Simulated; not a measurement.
System: CH7OSi2, net charge 0, doublet state. It need not be the lowest isomer of its formula. 
Structure (B3LYP-D3(BJ)/def2-TZVP minimum search):
```xyz
11

C      2.4777     0.0285     0.4953
Si     1.0102    -0.2969    -0.6240
O     -0.3673     0.0048     0.2281
Si    -1.9980     0.1694     0.2105
H      2.4434     1.0577     0.8647
H      2.4773    -0.6442     1.3539
H      3.4119    -0.1116    -0.0520
H      1.0417     0.6111    -1.8125
H     -2.6387    -1.1210    -0.1340
H     -2.3997     1.1902    -0.7859
H     -2.4346     0.5940     1.5579
```
Charge 0, spin multiplicity 2.

Wanted: atomisation energy (electronic, to ground-state atoms), in kJ/mol. Valence correlation only, unless marked. UHF or UKS for open shells. No spin-orbit coupling. Non-relativistic. The coupled-cluster limit lacks core correlation, which all-electron functionals hold. Basis-set limits of correlation are two-point, X^-3; Hartree-Fock from the larger set.

| level | program | atomisation energy (kJ/mol) |
|---|---|---|
| PBE-D4/def2-TZVPD | unnamed code + dftd4 | ? |
| B97M-V/def2-TZVPD | unnamed code | 3789.1 |
| B3LYP-D4/def2-TZVPD | unnamed code + dftd4 | ? |
| CCSD(T)/CBS(cc-pV(T+d)Z,cc-pV(Q+d)Z) | unnamed code | 3796.6 |

Problem. Complete the blanks.

Solution. 
- PBE-D4/def2-TZVPD, atomisation energy (kJ/mol): 3779.3
- B3LYP-D4/def2-TZVPD, atomisation energy (kJ/mol): 3784.4
